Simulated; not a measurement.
Species: Pa3+. Configuration: [Rn] 5f1 7s1 (not the ground configuration). Method: scalar-relativistic Kohn-Sham, HCTH/407, spin-polarised, spherical densities, point nucleus; open shells are filled with parallel spins first (spin-orbit coupling, left out, can overturn this in heavy ions); computed with a radial shooting solver on a logarithmic mesh with Libxc functionals.

X-ray form factor f0, the Fourier transform of the density (f0(0) = 88):

sin(theta)/lambda (1/angstrom)  f0 (electrons)
0.05                                    86.944
0.1                                     84.118
0.15                                    80.261
0.2                                     76.037
0.25                                    71.842
0.3                                     67.865
0.4                                     60.807
0.5                                     54.870
0.6                                     49.760
0.8                                     41.343
1                                       34.906
1.25                                    28.728
1.5                                     23.856
2                                       17.340

Cost: the calculation behind this took 0.54 s of wall time on one thread (processor not recorded).
